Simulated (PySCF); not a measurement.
CH5FGaN, singlet, at a GFN2-xTB geometry (such geometries of metal compounds can be far from the true shape); HF/6-31G, IEF-PCM(water) (PySCF).

A correct input:

PySCF was given this input:
```python
from pyscf import gto, scf, solvent

mol = gto.Mole()
mol.atom = '''
    Ga    0.03537342    0.00674580    0.00771075
    F    -1.23015520   -1.14548341   -0.41278483
    C     0.02654510    1.74406023   -1.02867360
    H     0.61645176    1.63690592   -1.93858963
    H     0.44050867    2.54889997   -0.42401266
    H    -1.00428469    1.97172349   -1.30069390
    N     0.98886869   -0.64607856    1.43771325
    H     1.93985287   -0.35786521    1.62957783
    H     0.90094095   -1.64124482    1.61779719
'''
mol.basis = '6-31g'
mol.verbose = 4
mol.build()

mf = scf.RHF(mol)
mf = mf.PCM()
mf.with_solvent.method = 'IEF-PCM'
mf.with_solvent.eps = 78.3553
mf.kernel()
```

It converges to -2117.63614 Eh.

Edit:
```diff
 mf = scf.RHF(mol)
-mf = mf.PCM()
-mf.with_solvent.method = 'IEF-PCM'
-mf.with_solvent.eps = 78.3553
+mf.PCM()
 mf.kernel()
```

What does the program do after this edit?

mf.PCM() returns a new object, which wasn't kept. The run ends without an error, but with the wrong result: -2117.61713 Eh against -2117.63614 Eh for the correct input (11.93 kcal/mol).

Edit:
```diff
 mf = mf.PCM()
-mf.with_solvent.method = 'IEF-PCM'
+mf.with_solvent.method = 'IEFPCM-SMD'
 mf.with_solvent.eps = 78.3553
```

What happens when this is run?

The model's name is misspelt. The program stops before any SCF cycle: `RuntimeError: Unknown implicit solvent model: IEFPCM-SMD`.
